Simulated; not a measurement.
Values are calculated unless marked as measured or tabulated.
Valence configurations of Fm I (all share [Rn]). Level of theory: Dirac Kohn-Sham, PBE, spin-unpolarised, spherical densities, point nucleus; open shells fill j = l - 1/2 first (a radial shooting solver on a logarithmic mesh with Libxc functionals). Order these by energy: 5f11.5 6d0.5 7s2; 5f12 6d1 7s1; 5f11 7s2 7p1; 5f12 7s2; 5f11 6d1 7s2; 5f9 6d3 7s2; 5f12 7p2; 5f10.5 6d1.5 7s2; 5f11.5 7s2 7p0.5; 5f10 6d2 7s2.

Answer. From the lowest, in eV above it: 5f12 7s2 0.000; 5f11.5 7s2 7p0.5 1.957; 5f11.5 6d0.5 7s2 1.964; 5f12 6d1 7s1 3.312; 5f11 6d1 7s2 4.732; 5f11 7s2 7p1 5.303; 5f12 7p2 5.889; 5f10.5 6d1.5 7s2 8.302; 5f10 6d2 7s2 12.681; 5f9 6d3 7s2 23.912. NIST lists [Rn] 5f12 7s2 as the ground configuration; this level of theory agrees among the configurations tried. The energies are those of spherical spin-averaged densities, not of single terms.

Run times: 10 timed runs behind this took 0.26 to 0.29 s of wall time each (median 0.27 s), on one thread (processor not recorded).
